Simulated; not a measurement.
**Nudged elastic band run: CH2F2GeS**

Input file:

```yaml
crystal:
  periodic: [false, false, false]
  atoms:
    - { symbol: F, position_ang: [0.481043, -0.939204, 2.069871] }
    - { symbol: Ge, position_ang: [0.389375, -0.688272, 0.372593] }
    - { symbol: F, position_ang: [0.428861, -2.27928, -0.274879] }
    - { symbol: C, position_ang: [-0.545958, 0.751522, -0.429178] }
    - { symbol: S, position_ang: [1.362403, 0.964274, -0.593184] }
    - { symbol: H, position_ang: [-1.045019, 0.605636, -1.393783] }
    - { symbol: H, position_ang: [-1.009505, 1.517324, 0.202858] }
basis:
  gaussian: { orbitals: def2-SVP }
hamiltonian:
  xc: pbe0
  dispersion: d4
neb:
  order_check: false
  images: 9
  f_tol: 0.05
  max_iterations: 60
  final_atoms:
    - { symbol: F, position_ang: [1.20443953, -1.24911734, 1.79585652] }
    - { symbol: Ge, position_ang: [-0.08207954, -1.19612419, 0.62606822] }
    - { symbol: F, position_ang: [0.14432088, -2.68201676, -0.25008529] }
    - { symbol: C, position_ang: [-0.03585895, 0.3255223, -0.49750703] }
    - { symbol: S, position_ang: [0.32178367, 1.89557041, 0.04705147] }
    - { symbol: H, position_ang: [-0.76528416, 0.23680537, -1.31283777] }
    - { symbol: H, position_ang: [-0.72612144, 2.60136021, -0.45424812] }
  initial_path:
    images:
      - { positions_ang: [[0.481043, -0.939204, 2.069871], [0.389375, -0.688272, 0.372593], [0.428861, -2.27928, -0.274879], [-0.545958, 0.751522, -0.429178], [1.362403, 0.964274, -0.593184], [-1.045019, 0.605636, -1.393783], [-1.009505, 1.517324, 0.202858]] }
      - { positions_ang: [[0.47258896, -0.9451476, 2.09532514], [0.33867161, -0.73448753, 0.38710408], [0.49616616, -2.2689845, -0.32758028], [-0.57933294, 0.71260405, -0.41998579], [1.27218302, 0.98546953, -0.55519138], [-1.07036825, 0.54650192, -1.39463957], [-0.86870855, 1.63604413, 0.16926579]] }
      - { positions_ang: [[0.46413491, -0.9510912, 2.12077928], [0.28796821, -0.78070305, 0.40161515], [0.56347132, -2.258689, -0.38028156], [-0.61270788, 0.67368611, -0.41079357], [1.18196305, 1.00666505, -0.51719875], [-1.0957175, 0.48736785, -1.39549613], [-0.7279121, 1.75476425, 0.13567358]] }
      - { positions_ang: [[0.45568087, -0.95703481, 2.14623342], [0.23726482, -0.82691858, 0.41612623], [0.63077648, -2.24839351, -0.43298283], [-0.64608282, 0.63476816, -0.40160136], [1.09174307, 1.02786058, -0.47920613], [-1.12106676, 0.42823377, -1.3963527], [-0.58711566, 1.87348438, 0.10208138]] }
      - { positions_ang: [[0.44722682, -0.96297841, 2.17168756], [0.18656142, -0.8731341, 0.4306373], [0.69808164, -2.23809801, -0.48568411], [-0.67945777, 0.59585022, -0.39240915], [1.0015231, 1.0490561, -0.44121351], [-1.14641601, 0.36909969, -1.39720926], [-0.44631921, 1.9922045, 0.06848917]] }
      - { positions_ang: [[0.43877278, -0.96892201, 2.1971417], [0.13585803, -0.91934963, 0.44514838], [0.7653868, -2.22780251, -0.53838539], [-0.71283271, 0.55693227, -0.38321693], [0.91130312, 1.07025163, -0.40322089], [-1.17176526, 0.30996561, -1.39806583], [-0.30552276, 2.11092463, 0.03489696]] }
      - { positions_ang: [[0.59190613, -1.02496108, 2.11688466], [0.09227052, -0.97470454, 0.48133235], [0.64117361, -2.31864536, -0.48072537], [-0.57743796, 0.51065028, -0.40607495], [0.79339923, 1.23531539, -0.31316641], [-1.09046904, 0.29533357, -1.38102022], [-0.3896425, 2.20901175, -0.06293205]] }
      - { positions_ang: [[0.74503948, -1.08100014, 2.03662763], [0.048683, -1.03005945, 0.51751632], [0.51696043, -2.40948821, -0.42306535], [-0.4420432, 0.46436828, -0.42893297], [0.67549534, 1.40037914, -0.22311194], [-1.00917282, 0.28070152, -1.36397461], [-0.47376223, 2.30709886, -0.16076107]] }
      - { positions_ang: [[0.89817283, -1.13703921, 1.95637059], [0.00509549, -1.08541437, 0.55370029], [0.39274724, -2.50033106, -0.36540533], [-0.30664845, 0.41808629, -0.45179099], [0.55759145, 1.5654429, -0.13305747], [-0.9278766, 0.26606947, -1.34692899], [-0.55788197, 2.40518598, -0.25859009]] }
      - { positions_ang: [[1.05130618, -1.19307828, 1.87611355], [-0.03849202, -1.14076928, 0.58988425], [0.26853406, -2.59117391, -0.30774531], [-0.1712537, 0.37180429, -0.47464901], [0.43968756, 1.73050666, -0.043003], [-0.84658038, 0.25143742, -1.32988338], [-0.6420017, 2.50327309, -0.3564191]] }
      - { positions_ang: [[1.20443953, -1.24911734, 1.79585652], [-0.08207954, -1.19612419, 0.62606822], [0.14432088, -2.68201676, -0.25008529], [-0.03585895, 0.3255223, -0.49750703], [0.32178367, 1.89557041, 0.04705147], [-0.76528416, 0.23680537, -1.31283777], [-0.72612144, 2.60136021, -0.45424812]] }
```

Run as:

```bash
$ dft run input.yaml --threads 2 --pin off --max-ram 3072MiB --backend cpu --events-out ev --progress --plain --runs-dir out
```

Output, in part (warnings, iteration lines, the closing report on the highest movable image, with atoms numbered from 0):

```
NEB end point (image 0): max|allowed force component| = 1.630e-2 eV/Å (the criterion of neb.relax_end_points is 1.000e-2)
NEB end point (image 10): max|allowed force component| = 8.506e-3 eV/Å (the criterion of neb.relax_end_points is 1.000e-2)
NEB iter   1: max|band force component| = 1.189e1 eV/Å  barrier→ = 5.7100 eV  barrier← = 4.2446 eV  Δτ_max = 0.1960 Å  (322 SCF iters)
NEB iter   2: max|band force component| = 4.034e0 eV/Å  barrier→ = 3.9895 eV  barrier← = 2.5240 eV  Δτ_max = 0.2000 Å  (313 SCF iters)
NEB iter   3: max|band force component| = 2.466e0 eV/Å  barrier→ = 3.6850 eV  barrier← = 2.2196 eV  Δτ_max = 0.1986 Å  (296 SCF iters)
NEB iter   4: max|band force component| = 2.003e0 eV/Å  barrier→ = 3.6288 eV  barrier← = 2.1634 eV  Δτ_max = 0.1993 Å  (301 SCF iters)
NEB iter   5: max|band force component| = 1.347e0 eV/Å  barrier→ = 3.2649 eV  barrier← = 1.7995 eV  Δτ_max = 0.1981 Å  (284 SCF iters)
NEB iter   6: max|band force component| = 1.439e0 eV/Å  barrier→ = 3.3210 eV  barrier← = 1.8555 eV  Δτ_max = 0.1029 Å  (291 SCF iters)
NEB iter   7: max|band force component| = 9.722e-1 eV/Å  barrier→ = 3.2772 eV  barrier← = 1.8118 eV  Δτ_max = 0.1006 Å  (287 SCF iters)
NEB iter   8: max|band force component| = 6.414e-1 eV/Å  barrier→ = 3.2167 eV  barrier← = 1.7512 eV  Δτ_max = 0.1016 Å  (290 SCF iters)
NEB iter   9: max|band force component| = 6.601e-1 eV/Å  barrier→ = 3.1376 eV  barrier← = 1.6721 eV  Δτ_max = 0.0506 Å  (288 SCF iters)
NEB iter  10: max|band force component| = 3.346e-1 eV/Å  barrier→ = 3.0937 eV  barrier← = 1.6282 eV  CI = image 3  Δτ_max = 0.0510 Å  (288 SCF iters)
NEB iter  11: max|band force component| = 2.684e-1 eV/Å  barrier→ = 3.0784 eV  barrier← = 1.6129 eV  CI = image 3  Δτ_max = 0.0502 Å  (288 SCF iters)
NEB iter  12: max|band force component| = 1.865e-1 eV/Å  barrier→ = 3.0630 eV  barrier← = 1.5976 eV  CI = image 3  Δτ_max = 0.0558 Å  (285 SCF iters)
NEB iter  13: max|band force component| = 1.200e-1 eV/Å  barrier→ = 3.0574 eV  barrier← = 1.5920 eV  CI = image 3  Δτ_max = 0.0183 Å  (286 SCF iters)
NEB iter  14: max|band force component| = 7.610e-2 eV/Å  barrier→ = 3.0569 eV  barrier← = 1.5915 eV  CI = image 3  Δτ_max = 0.0309 Å  (259 SCF iters)
NEB iter  15: max|band force component| = 2.207e-2 eV/Å  barrier→ = 3.0568 eV  barrier← = 1.5914 eV  CI = image 3  Δτ_max = 0.0000 Å  (539 SCF iters)
Total energy: -73822.46298546 eV, -2712.9254760532 hartree
Atom 0 at     0.303482    -0.990710     2.028181 Å, force     0.004957    -0.005472    -0.002404 eV/Å
Atom 1 at     0.146871    -0.700339     0.342399 Å, force    -0.020082     0.012798     0.005029 eV/Å
Atom 2 at     0.838727    -2.121585    -0.345652 Å, force     0.002747     0.005883     0.003164 eV/Å
Atom 3 at    -1.124123     0.511404    -0.345930 Å, force    -0.003780    -0.013715     0.003887 eV/Å
Atom 4 at     1.158163     1.173128    -0.429225 Å, force     0.000148     0.009612    -0.002040 eV/Å
Atom 5 at    -1.293405     0.277915    -1.418802 Å, force     0.003394     0.004849    -0.003413 eV/Å
Atom 6 at     0.031484     1.782187     0.123328 Å, force     0.012617    -0.013955    -0.004223 eV/Å
Dipole moment:    -0.111984     0.164013    -0.255470 e Å
```

The run converged. Neighbouring images differ by up to 1.6 eV, so the band resolves the path poorly. A vibrational analysis at the climbing image gives one clearly imaginary mode, 832i cm⁻¹: a first-order saddle point. The orbitals stay closed-shell, which can raise the energy where a bond breaks towards radicals; this wasn't checked here.

Final band (atoms are numbered from 1 in the order of the input):

| image | path coordinate (Å) | energy (kJ/mol) | Ge2–S5 (Å) | C4–H7 (Å) | S5–H7 (Å) |
| --- | --- | --- | --- | --- | --- |
| 0 | 0.00 | 0.0 | 2.15 | 1.10 | 2.56 |
| 1 | 0.53 | 42.4 | 2.14 | 1.08 | 2.25 |
| 2 | 1.06 | 197.8 | 2.19 | 1.22 | 1.78 |
| 3 | 1.59 | 294.9 | 2.26 | 1.78 | 1.39 |
| 4 | 2.15 | 255.9 | 2.34 | 2.21 | 1.33 |
| 5 | 2.71 | 221.4 | 2.52 | 2.45 | 1.36 |
| 6 | 3.27 | 204.8 | 2.72 | 2.46 | 1.36 |
| 7 | 3.83 | 178.2 | 2.89 | 2.45 | 1.36 |
| 8 | 4.39 | 157.5 | 3.00 | 2.44 | 1.36 |
| 9 | 4.95 | 146.3 | 3.08 | 2.41 | 1.36 |
| 10 | 5.51 | 141.4 | 3.17 | 2.38 | 1.36 |

The run took 2.3 min on 2 threads of AMD EPYC 9R45 96-Core Processor (Zen 5), with other jobs on the host, peak memory 0.28 GiB.
